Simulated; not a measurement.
Program: an electronic-structure code.

input.yaml

```yaml
crystal:
  lattice:
    - [7.573114, 0.0, 0.0]
    - [3.786557, 6.558509, 0.0]
    - [0.0, 0.0, 16.676426]
  atoms:
    - { symbol: H, position: [0.1111111, 0.1111111, 0.0599649] }
    - { symbol: H, position: [0.4444444, 0.1111111, 0.0599649] }
    - { symbol: H, position: [0.7777778, 0.1111111, 0.0599649] }
    - { symbol: H, position: [0.1111111, 0.4444444, 0.0599649] }
    - { symbol: H, position: [0.4444444, 0.4444444, 0.0599649] }
    - { symbol: H, position: [0.7777778, 0.4444444, 0.0599649] }
    - { symbol: H, position: [0.1111111, 0.7777778, 0.0599649] }
    - { symbol: H, position: [0.4444444, 0.7777778, 0.0599649] }
    - { symbol: H, position: [0.7777778, 0.7777778, 0.0599649] }
    - { symbol: C, position: [0.1111111, 0.1111111, 0.1259263] }
    - { symbol: C, position: [0.4444444, 0.1111111, 0.1259263] }
    - { symbol: C, position: [0.7777778, 0.1111111, 0.1259263] }
    - { symbol: C, position: [0.1111111, 0.4444444, 0.1259263] }
    - { symbol: C, position: [0.4444444, 0.4444444, 0.1259263] }
    - { symbol: C, position: [0.7777778, 0.4444444, 0.1259263] }
    - { symbol: C, position: [0.1111111, 0.7777778, 0.1259263] }
    - { symbol: C, position: [0.4444444, 0.7777778, 0.1259263] }
    - { symbol: C, position: [0.7777778, 0.7777778, 0.1259263] }
    - { symbol: C, position: [-0.1111111, 0.2222222, 0.1568253] }
    - { symbol: C, position: [0.2222222, 0.2222222, 0.1568253] }
    - { symbol: C, position: [0.5555556, 0.2222222, 0.1568253] }
    - { symbol: C, position: [-0.1111111, 0.5555556, 0.1568253] }
    - { symbol: C, position: [0.2222222, 0.5555556, 0.1568253] }
    - { symbol: C, position: [0.5555556, 0.5555556, 0.1568253] }
    - { symbol: C, position: [-0.1111111, 0.8888889, 0.1568253], spin: 0.07 }
    - { symbol: C, position: [0.2222222, 0.8888889, 0.1568253] }
    - { symbol: C, position: [0.5555556, 0.8888889, 0.1568253], spin: 0.05 }
    - { symbol: C, position: [-0.10974013, 0.2225011, 0.25386109] }
    - { symbol: C, position: [0.22289859, 0.21997259, 0.25170371] }
    - { symbol: C, position: [0.55761649, 0.22421732, 0.24575525] }
    - { symbol: C, position: [-0.11058637, 0.55591502, 0.25431264] }
    - { symbol: C, position: [0.22337932, 0.5540969, 0.25658419] }
    - { symbol: C, position: [0.55600514, 0.55629295, 0.25399245] }
    - { symbol: C, position: [-0.11288699, 0.89037508, 0.25615585] }
    - { symbol: C, position: [0.22127617, 0.88747719, 0.25375817] }
    - { symbol: C, position: [0.55332664, 0.88954276, 0.25168346] }
    - { symbol: C, position: [-0.00065883, 0.00027769, 0.27536499], spin: 0.31 }
    - { symbol: C, position: [0.33165469, -0.00164107, 0.27297971], spin: 0.32 }
    - { symbol: C, position: [0.65656577, 0.01143359, 0.28053717] }
    - { symbol: C, position: [0.00173194, 0.33331095, 0.2737788], spin: -0.28 }
    - { symbol: C, position: [0.3446225, 0.32344978, 0.28073836] }
    - { symbol: C, position: [0.66805882, 0.33346862, 0.27240705], spin: 0.31 }
    - { symbol: C, position: [-0.00036539, 0.667082, 0.27607961], spin: 0.31 }
    - { symbol: C, position: [0.33394246, 0.66564005, 0.27448591], spin: -0.28 }
    - { symbol: C, position: [0.66681374, 0.66816809, 0.27471719], spin: 0.32 }
    - { symbol: "N", position: [0.57605508, 0.0788476, 0.36753761] }
    - { symbol: "N", position: [0.41175005, 0.24297261, 0.36748857] }
magnetization:
  spin_polarized: true
basis:
  ecutwfc: 420.0
kpoints:
  mp_grid: { grid: [2, 2, 1] }
hamiltonian:
  xc: pbesol
  pseudopotentials: { kind: paw, paw: { folder: soft_1 } }
scf:
  occupations: { method: fermi_dirac, width: 0.05 }
  lower_state_search: "off"
  max_iter: 99
neb:
  images: 3
  f_tol: 0.4
  max_iterations: 8
  order_check: false
  constraints:
    - { sites: [0, 1, 2, 3, 4, 5, 6, 7, 8, 9, 10, 11, 12, 13, 14, 15, 16, 17, 18, 19, 20, 21, 22, 23, 24, 25, 26] }
  final_atoms:
    - { symbol: H, position: [0.1111111, 0.1111111, 0.0599649] }
    - { symbol: H, position: [0.4444444, 0.1111111, 0.0599649] }
    - { symbol: H, position: [0.7777778, 0.1111111, 0.0599649] }
    - { symbol: H, position: [0.1111111, 0.4444444, 0.0599649] }
    - { symbol: H, position: [0.4444444, 0.4444444, 0.0599649] }
    - { symbol: H, position: [0.7777778, 0.4444444, 0.0599649] }
    - { symbol: H, position: [0.1111111, 0.7777778, 0.0599649] }
    - { symbol: H, position: [0.4444444, 0.7777778, 0.0599649] }
    - { symbol: H, position: [0.7777778, 0.7777778, 0.0599649] }
    - { symbol: C, position: [0.1111111, 0.1111111, 0.1259263] }
    - { symbol: C, position: [0.4444444, 0.1111111, 0.1259263] }
    - { symbol: C, position: [0.7777778, 0.1111111, 0.1259263] }
    - { symbol: C, position: [0.1111111, 0.4444444, 0.1259263] }
    - { symbol: C, position: [0.4444444, 0.4444444, 0.1259263] }
    - { symbol: C, position: [0.7777778, 0.4444444, 0.1259263] }
    - { symbol: C, position: [0.1111111, 0.7777778, 0.1259263] }
    - { symbol: C, position: [0.4444444, 0.7777778, 0.1259263] }
    - { symbol: C, position: [0.7777778, 0.7777778, 0.1259263] }
    - { symbol: C, position: [-0.1111111, 0.2222222, 0.1568253] }
    - { symbol: C, position: [0.2222222, 0.2222222, 0.1568253] }
    - { symbol: C, position: [0.5555556, 0.2222222, 0.1568253] }
    - { symbol: C, position: [-0.1111111, 0.5555556, 0.1568253] }
    - { symbol: C, position: [0.2222222, 0.5555556, 0.1568253] }
    - { symbol: C, position: [0.5555556, 0.5555556, 0.1568253] }
    - { symbol: C, position: [-0.1111111, 0.8888889, 0.1568253] }
    - { symbol: C, position: [0.2222222, 0.8888889, 0.1568253] }
    - { symbol: C, position: [0.5555556, 0.8888889, 0.1568253] }
    - { symbol: C, position: [-0.10974013, 0.2225011, 0.25386109] }
    - { symbol: C, position: [0.22289859, 0.21997259, 0.25170371] }
    - { symbol: C, position: [0.55761649, 0.22421732, 0.24575525] }
    - { symbol: C, position: [-0.11058637, 0.55591502, 0.25431264] }
    - { symbol: C, position: [0.22337932, 0.5540969, 0.25658419] }
    - { symbol: C, position: [0.55600514, 0.55629295, 0.25399245] }
    - { symbol: C, position: [-0.11288699, 0.89037508, 0.25615585] }
    - { symbol: C, position: [0.22127617, 0.88747719, 0.25375817] }
    - { symbol: C, position: [0.55332664, 0.88954276, 0.25168346] }
    - { symbol: C, position: [-0.00065883, 0.00027769, 0.27536499] }
    - { symbol: C, position: [0.33165469, -0.00164107, 0.27297971] }
    - { symbol: C, position: [0.65656577, 0.01143359, 0.28053717] }
    - { symbol: C, position: [0.00173194, 0.33331095, 0.2737788] }
    - { symbol: C, position: [0.3446225, 0.32344978, 0.28073836] }
    - { symbol: C, position: [0.66805882, 0.33346862, 0.27240705] }
    - { symbol: C, position: [-0.00036539, 0.667082, 0.27607961] }
    - { symbol: C, position: [0.33394246, 0.66564005, 0.27448591] }
    - { symbol: C, position: [0.66681374, 0.66816809, 0.27471719] }
    - { symbol: "N", position: [0.57605508, 0.0788476, 0.36753761] }
    - { symbol: "N", position: [0.41175005, 0.24297261, 0.36748857] }
```

Launched with:

```bash
$ dft run input.yaml --threads 4 --pin off --max-ram 10240MiB --backend cpu --events-out ev --progress --plain --runs-dir out
```

Q: What does the program answer?

A: The input was rejected before any iteration.

```
Error: invalid value for `neb.final_atoms`: is identical to crystal.atoms — the two endpoints must differ for a path to exist
```

The PBEsol path search behind this (47 atoms in its input) lasted 0.02 s of wall time on 4 threads of Arm Neoverse V2. The host was shared, so the time is rough. The program was a development build.
